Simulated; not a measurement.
Problem. All-electron atom: Rg in [Rn] 5f14 6d10 7s1 (a chosen configuration; the ground configuration is not known). Calculated with a radial shooting solver on a logarithmic mesh with Libxc functionals: scalar-relativistic Kohn-Sham, r2SCAN, spin-polarised, spherical densities, finite nucleus; open shells are filled with parallel spins first (spin-orbit coupling, left out, can overturn this in heavy ions); meta-GGA in the generalised Kohn-Sham scheme; Fermi nuclear charge, rms radius 6.05 fm (estimated from 0.836 A^(1/3) + 0.57 fm). Some entries of the table are withheld. Estimate them.

orbital,occ.,eigenvalue (eV),<r^2> (bohr^2)
1s up,1,-187667.2,0.0001452
1s down,1,-187667.2,0.0001452
2s up,1,-38070.46,0.002113
2s down,1,-38070.45,0.002113
2p up,3,-28789.67,0.002181
2p down,3,-28789.67,0.002181
3s up,1,-10190.17,0.01373
3s down,1,-10190.16,0.01373
3p up,3,-7705.579,0.01639
3p down,3,-7705.570,0.01639
3d up,5,-6162.848,0.01400
3d down,5,-6162.841,0.01400
4s up,1,-2898.141,0.06138
4s down,1,-2898.124,0.06138
4p up,3,-2092.534,0.07726
4p down,3,-2092.513,0.07726
4d up,5,-1502.852,0.08346
4d down,5,-1502.831,0.08346
4f up,7,-951.9319,0.07580
4f down,7,-951.9140,0.07580
5s up,1,-739.6618,0.2395
5s down,1,-739.6491,0.2395
5p up,3,-474.5520,0.3195
5p down,3,-474.5336,0.3194
5d up,5,-260.6294,0.4114
5d down,5,-260.5930,0.4114
6s down,1,-127.4704,1.017
6s up,1,-127.4704,1.017
5f up,7,-63.9883,0.6214
5f down,7,-63.9501,0.6213
6p up,3,-57.3920,(1)
6p down,3,-57.3763,(2)
7s up,1,-9.0546,7.334
7s down,0,-7.8209,7.532
6d up,5,-6.7722,4.097
6d down,5,-6.2501,3.991

Solution. 
(1) 6p up <r^2> (bohr^2): 1.629
(2) 6p down <r^2> (bohr^2): 1.617

Timing: the calculation behind this took 0.3 s on one thread (processor not recorded).
